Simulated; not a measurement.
GaEt2Me (C5H13Ga). Charge 0, multiplicity 1. Geometry PBE0-D4/def2-SVP.

```xyz
19

C     0.084   -1.543   -0.994
C     0.692   -1.294   -2.377
C    -0.996    1.470    0.285
C    -2.007    1.295    1.422
C     1.924    0.064    1.415
Ga    0.342    0.001    0.230
H    -0.997   -1.747   -1.093
H     0.533   -2.445   -0.545
H     0.542   -2.149   -3.059
H     0.248   -0.414   -2.872
H     1.779   -1.118   -2.326
H    -1.525    1.518   -0.682
H    -0.468    2.432    0.401
H    -2.746    2.114    1.451
H    -2.580    0.358    1.327
H    -1.519    1.274    2.411
H     1.689   -0.460    2.358
H     2.214    1.093    1.677
H     2.791   -0.449    0.971
```

Another isomer (singlet) lies 0.20 eV lower at PBE0-D4/def2-TZVP; other spin states weren't run for this one.

**Question.** Estimate the orbital energies around the gap (eV) with HF/def2-TZVP, PBE-D4/def2-SVP, r2SCAN-D4/def2-TZVP, PBE0-D4/def2-SVP, PBE0-D4/def2-TZVP.

**Answer.** 
| orbital | HF/def2-TZVP | PBE-D4/def2-SVP | r2SCAN-D4/def2-TZVP | PBE0-D4/def2-SVP | PBE0-D4/def2-TZVP |
| --- | --- | --- | --- | --- | --- |
| HOMO−13 | -22.12 | -14.25 | -15.26 | -16.41 | -16.62 |
| HOMO−12 | -16.14 | -10.43 | -10.95 | -12.10 | -12.15 |
| HOMO−11 | -15.98 | -10.35 | -10.84 | -11.99 | -12.04 |
| HOMO−10 | -15.90 | -10.28 | -10.81 | -11.95 | -12.01 |
| HOMO−9 | -15.40 | -9.87 | -10.36 | -11.48 | -11.53 |
| HOMO−8 | -14.51 | -9.19 | -9.67 | -10.74 | -10.80 |
| HOMO−7 | -14.41 | -9.12 | -9.60 | -10.66 | -10.73 |
| HOMO−6 | -13.77 | -8.88 | -9.26 | -10.35 | -10.37 |
| HOMO−5 | -13.63 | -8.64 | -9.04 | -10.13 | -10.15 |
| HOMO−4 | -13.25 | -8.33 | -8.73 | -9.79 | -9.83 |
| HOMO−3 | -13.06 | -7.98 | -8.40 | -9.46 | -9.51 |
| HOMO−2 | -13.00 | -7.90 | -8.33 | -9.37 | -9.44 |
| HOMO−1 | -10.02 | -5.88 | -6.20 | -7.13 | -7.17 |
| HOMO | -9.62 | -5.55 | -5.85 | -6.78 | -6.81 |
| LUMO | 2.20 | -1.39 | -1.23 | -0.60 | -0.67 |
| LUMO+1 | 3.04 | 0.20 | 0.37 | 1.01 | 0.60 |
| LUMO+2 | 4.04 | 1.42 | 1.60 | 2.24 | 1.63 |
| LUMO+3 | 4.22 | 1.62 | 1.78 | 2.46 | 1.82 |
| LUMO+4 | 4.78 | 1.98 | 1.96 | 2.91 | 2.16 |
| LUMO+5 | 4.97 | 2.27 | 2.39 | 3.16 | 2.38 |

Time and hardware: 5 timed runs behind this (inputs of 19 atoms) took 2 to 8 s of wall time each (median 4 s), on 4 threads of Arm Neoverse V2. For example: PBE-D4/def2-SVP single point, 2 s; PBE0-D4/def2-SVP single point, 2.9 s; PBE0-D4/def2-TZVP single point, 6.5 s; r2SCAN-D4/def2-TZVP single point, 8 s. Launch command: `dft run in.yaml --threads 4 --pin off --events-out ev --progress --plain --max-ram 4787MiB`. The times give a sense of scale, and aren't a controlled comparison. The hosts were shared with other jobs. The program was a development build.
